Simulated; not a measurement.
Task: These are the eigenvalues of the occupied orbitals of an atom or ion with whole-number occupations (hartree). Method: Dirac Kohn-Sham, relativistic LDA (MacDonald-Vosko exchange, VWN5 correlation), spin-unpolarised, spherical densities, finite nucleus; Fermi nuclear charge, rms radius of each element as measured or else 0.836 A^(1/3) + 0.57 fm; computed with a radial shooting solver on a logarithmic mesh with Libxc functionals.

1s1/2: -5869.042
2s1/2: -1157.531
2p1/2: -1123.794
2p3/2: -850.6667
3s1/2: -304.8618
3p1/2: -288.8982
3p3/2: -223.7337
3d3/2: -198.8605
3d5/2: -186.7698
4s1/2: -84.02595
4p1/2: -76.42745
4p3/2: -58.32870
4d3/2: -46.43158
4d5/2: -43.30034
4f5/2: -27.54230
4f7/2: -26.64372
5s1/2: -20.62921
5p1/2: -17.37007
5p3/2: -12.44411
5d3/2: -7.68975
5d5/2: -6.96729
6s1/2: -3.68849
6p1/2: -2.65105
6p3/2: -1.82022
5f5/2: -1.57674
5f7/2: -1.45368
7s1/2: -0.76860
6d3/2: -0.73285
6d5/2: -0.67757

Which element is it, and in what charge state? The configuration may be excited. Open shells, if any, are shared by 2j + 1.

Result: Z = 105, dubnium, charge +2: Db2+ in [Rn] 5f14 6d2 7s1. The list shows which subshells hold electrons but not how many an open one holds; the 1s level, -5869 hartree, gives Z - s = 108.3 by -(Z - s)^2/2, which with screening and relativity narrows Z to a few neighbours, and the depths of the outer levels then fix element, charge and occupations together.

The run behind this needed 0.3 s (wall time) on one thread of Arm Neoverse N1. The host was shared with other jobs, which can slow a run.
